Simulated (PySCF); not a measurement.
## Telling isomers of C7H5ClO4 apart by NMR

PySCF 2.14.0 with density-fitted response routines calculation with shielding tensors at PBE0/pcSseg-1 (GIAO) and coordinates at the GFN2-xTB level; non-relativistic, no solvent model, equivalent nuclei averaged, single conformer.

Referencing at the same level of theory: ¹H (σ = 31.72 ppm), ¹³C (σ = 186.93 ppm) vs TMS. Where no couplings were computed, multiplicities follow the n + 1 count of equivalent neighbours, and m marks all less simple cases (inequivalent or close neighbours, rings, F or P nearby). Shifts are as computed. Against solution values, carbons near 30 ppm lie about +3 ppm off and those near 130 ppm about +5 ppm; carbons on Cl a further +6 ppm (rms about the fit 2.1 ppm; single classes can miss by 10 ppm). Of 1328 compounds with measured shifts, 309 miss one by over three times the rms of a fit or turn the order of signals round; such compounds aren't used in these exercises. Signals without a measured value on file couldn't be tested in this way; 1H shifts scatter by 0.2 ppm about their fit, and single ones miss by 0.5 ppm. Carbons bonded to Cl come out too deshielded.

Tabulate the signals of `COC(=O)c1coc(C(=O)Cl)c1`, `COC(=O)c1ccc(C(=O)Cl)o1` and their relative energies.

Answers


| SMILES | carbon types | δC | δH | E rel. (kcal/mol) |
| --- | --- | --- | --- | --- |
| COC(=O)c1coc(C(=O)Cl)c1 | 4×C 2×CH 1×CH3 | 168.3, 164.4, 159.7, 151.4, 130.3, 130.2, 54.2 | 8.35 (m, 1H), 7.98 (m, 1H), 4.15 (s, 3H) | 0.0 |
| COC(=O)c1ccc(C(=O)Cl)o1 | 4×C 2×CH 1×CH3 | 165.3, 164.8, 155.9, 152.1, 129.6, 128.4, 54.3 | 7.72 (m, 1H), 7.72 (m, 1H), 4.17 (s, 3H) | 1.5 |

Energies are electronic energies at PBE0/pcSseg-1 on these geometries, without zero-point or thermal terms, each for the one conformer computed, which needn't be the lowest.

Time and hardware: of two timed runs behind this (PBE0/pcSseg-1 NMR shielding; inputs of 17 atoms), the shorter needed 43 s of wall time and the longer 59 s, on one thread of Intel Xeon Platinum 8488C (where recorded). Some hosts were shared, so the times are rough.
